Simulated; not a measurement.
All-electron atom: Pd4+ in [Kr] 4d6.

All-electron calculation, Dirac Kohn-Sham, LDA (Slater exchange, VWN5 correlation), spin-unpolarised, spherical densities, finite nucleus; open shells are shared between the two j in proportion to 2j + 1; Fermi nuclear charge, rms radius 4.5318 fm. Program: a radial shooting solver on a logarithmic mesh with Libxc functionals.

Energy parts (eV):
total: -137087.955
kinetic: 143153.170
electron-nucleus: -329968.482
Hartree: 53466.191
exchange-correlation: -3738.833

Orbitals (lengths in bohr, moments of r in powers of bohr):
\begin{tabular}{lrrrrr}
orbital & occ. & eigenvalue (eV) & <1/r> & <r^2> & <r^4> \\ \hline
1s1/2 & 2 & -24180.71 & 48.19 & 0.001374 & 4.900e-06 \\
2s1/2 & 2 & -3582.003 & 11.08 & 0.02254 & 0.0008766 \\
2p1/2 & 2 & -3328.998 & 11.06 & 0.01687 & 0.0005722 \\
2p3/2 & 4 & -3169.856 & 10.42 & 0.01820 & 0.0006554 \\
3s1/2 & 2 & -694.1901 & 3.857 & 0.1651 & 0.04189 \\
3p1/2 & 2 & -594.2284 & 3.766 & 0.1606 & 0.04172 \\
3p3/2 & 4 & -566.4604 & 3.610 & 0.1699 & 0.04656 \\
3d3/2 & 4 & -388.7934 & 3.445 & 0.1510 & 0.04301 \\
3d5/2 & 6 & -383.2472 & 3.404 & 0.1539 & 0.04453 \\
4s1/2 & 2 & -143.0256 & 1.489 & 0.9819 & 1.435 \\
4p1/2 & 2 & -111.4632 & 1.376 & 1.126 & 1.955 \\
4p3/2 & 4 & -106.7035 & 1.328 & 1.190 & 2.182 \\
4d3/2 & 2.4 & -57.8398 & 1.063 & 1.812 & 5.597 \\
4d5/2 & 3.6 & -57.2077 & 1.052 & 1.845 & 5.794 \\
5s1/2 & 0 & -42.1035 & 0.5924 & 5.489 & 42.78 \\
5p1/2 & 0 & -33.9668 & 0.5276 & 6.889 & 68.06 \\
5p3/2 & 0 & -33.1623 & 0.5155 & 7.185 & 73.88 \\
5d3/2 & 0 & -21.5322 & 0.4011 & 12.30 & 220.2 \\
5d5/2 & 0 & -21.4211 & 0.3990 & 12.44 & 224.8 \\
4f5/2 & 0 & -18.3181 & 0.4476 & 9.138 & 147.3 \\
4f7/2 & 0 & -18.3093 & 0.4469 & 9.154 & 147.7 \\
\end{tabular}

The highest occupied level is 4d5/2 at -57.208 eV. For comparison, the ionisation energy in NIST's Atomic Spectra Database is 61 eV (theoretical). In exact Kohn-Sham theory the highest level is minus the ionisation energy, but local and semilocal functionals leave it too shallow, through self-interaction and a potential that decays too fast; potentials with the right tail come closer. Summed over all electrons, <r^2> = 22.98 bohr^2, which gives a Langevin (diamagnetic) susceptibility term of -18.2 x 10^-6 cm^3/mol.

Beside tabulated values, note that spin-unpolarised runs miss the spin-polarisation part of the exchange energy of open shells.

The run behind this took 0.1 s of wall time on one thread (processor not recorded).
